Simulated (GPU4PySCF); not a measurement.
Hf(Cp)2(Cl)2 (C₁₀H₁₀Cl₂Hf), SMILES [Cl][Hf+2][Cl].c1c[cH-]cc1.c1cc[cH-]c1 (of its parts, which are bonded in the computed structure), neutral, multiplicity 1.

Geometry optimised at ωB97X-D3(BJ)/def2-TZVP. The multiplicity is an assumed one; no other spin state was optimised. The isomer is the one that the SMILES or the coordinates give; other isomers of the formula were not compared. The def2 effective core potentials stand for the cores of Hf; spin–orbit coupling is left out.

The numbers are results of TDDFT-LC-ωPBE/def2-SVPD (GPU4PySCF), not measurements.

Vertical excitations. The molecule is in vacuum.

```json
[
 {"state": "S1", "energy (eV)": "4.90", "λ (nm)": "253", "f": "0.009", "main pairs": "HOMO→LUMO 96 %"},
 {"state": "S2", "energy (eV)": "5.22", "λ (nm)": "237", "f": "0.000", "main pairs": "HOMO−1→LUMO 92 %"},
 {"state": "S3", "energy (eV)": "5.54", "λ (nm)": "224", "f": "0.068", "main pairs": "HOMO−2→LUMO 91 %"},
 {"state": "S4", "energy (eV)": "5.85", "λ (nm)": "212", "f": "0.000", "main pairs": "HOMO→LUMO+1 84 %"},
 {"state": "S5", "energy (eV)": "6.13", "λ (nm)": "202", "f": "0.009", "main pairs": "HOMO−3→LUMO 59 %, HOMO→LUMO+3 11 %, HOMO−2→LUMO+1 11 %"},
 {"state": "S6", "energy (eV)": "6.32", "λ (nm)": "196", "f": "0.046", "main pairs": "HOMO−1→LUMO+1 84 %"},
 {"state": "S7", "energy (eV)": "6.52", "λ (nm)": "190", "f": "0.047", "main pairs": "HOMO→LUMO+3 60 %, HOMO−3→LUMO 10 %"},
 {"state": "S8", "energy (eV)": "6.65", "λ (nm)": "186", "f": "0.002", "main pairs": "HOMO−4→LUMO 48 %, HOMO−1→LUMO+3 29 %"},
 {"state": "S9", "energy (eV)": "6.66", "λ (nm)": "186", "f": "0.015", "main pairs": "HOMO−2→LUMO+1 62 %, HOMO−3→LUMO 21 %"},
 {"state": "S10", "energy (eV)": "6.71", "λ (nm)": "185", "f": "0.001", "main pairs": "HOMO−1→LUMO+3 36 %, HOMO→LUMO+6 32 %, HOMO−4→LUMO 9 %, HOMO−1→LUMO+7 6 %"},
 {"state": "S11", "energy (eV)": "6.77", "λ (nm)": "183", "f": "0.097", "main pairs": "HOMO→LUMO+6 45 %, HOMO−4→LUMO 21 %, HOMO−1→LUMO+3 9 %"},
 {"state": "S12", "energy (eV)": "6.81", "λ (nm)": "182", "f": "0.002", "main pairs": "HOMO−2→LUMO+3 68 %, HOMO−2→LUMO+7 11 %"},
 {"state": "T1", "energy (eV)": "4.45", "λ (nm)": "279", "f": "0", "main pairs": "HOMO→LUMO 89 %"},
 {"state": "T2", "energy (eV)": "4.74", "λ (nm)": "262", "f": "0", "main pairs": "HOMO−1→LUMO 81 %"},
 {"state": "T3", "energy (eV)": "4.86", "λ (nm)": "255", "f": "0", "main pairs": "HOMO−2→LUMO 78 %"},
 {"state": "T4", "energy (eV)": "5.11", "λ (nm)": "243", "f": "0", "main pairs": "HOMO→LUMO+1 76 %"}
]
```
Triplets are in the Tamm–Dancoff approximation, which puts them higher than full response would, so one can lie above its singlet here.
